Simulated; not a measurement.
Reactions of AlH₆NSi, SMILES `[AlH2][NH][SiH3]`.

Computed with an electronic-structure code on PBE0-D4/def2-TZVP structures; ΔE is electronic, products minus reactants. CCSD(T)/CBS adds triple-zeta CCSD(T) − MP2 to the extrapolated MP2 energy (def2 sets, frozen cores). This one scheme is used for every species. For Mg outer-core shells are correlated without core-valence functions, which leaves a few kJ/mol of doubt a bond. Each species was taken in one conformer, which may not be the lowest. Close contacts that the SMILES don't draw, and that count in the energies: Al···F 1.99 Å in `[F][Al]([F])[S][AlH2]`.

**Question.** Order these by ΔE at CCSD(T)/CBS, lowest first. (Estimate.)
A. `[AlH2][NH][SiH3]` → `[NH2][AlH][SiH3]`
B. `[AlH2][NH][SiH3]` + `C#[C][AlH][CH2]C` → `C[CH2][AlH][AlH2]` + `C#CN[SiH3]`
C. `[AlH2][NH][SiH3]` + `F[SiH2][SiH2]S` → `F[SiH2][AlH][NH][SiH3]` + `[SiH3]S`
D. `[AlH2][NH][SiH3]` + `[F][Al]([F])[SH]` → `[F][Al]([F])[S][AlH2]` + `N[SiH3]`
E. `[AlH2][NH][SiH3]` → `[NH2][AlH2]` + `[SiH2]`
F. `[AlH2][NH][SiH3]` + `O[SiH](O)[SiH3]` → `O[SiH]([SiH3])[O][AlH2]` + `N[SiH3]`
G. `[AlH2][NH][SiH3]` + `FBC[SiH3]` → `FB([SiH3])C[SiH3]` + `[NH2][AlH2]`
H. `[AlH2][NH][SiH3]` + `[OH][Mg][Cl]` → `[SiH3][O][Mg][Cl]` + `[NH2][AlH2]`

**Answer.** H (-0.72 eV), F (-0.55 eV), D (-0.40 eV), C (0.00 eV), A (+0.46 eV), G (+0.79 eV), B (+2.42 eV), E (+2.99 eV).

Largest T1 diagnostic: 0.014, for `[SiH2]`.

Wall times of runs on species here: PBE0-D4/def2-TZVP vibrational analysis (17 runs), 0.9 s to 4.2 min each. They ran on 2 to 4 threads of various AMD EPYC and Arm Neoverse processors (where recorded), plus one NVIDIA H100 GPU for one of the runs. Some shared hosts and GPUs; development build.
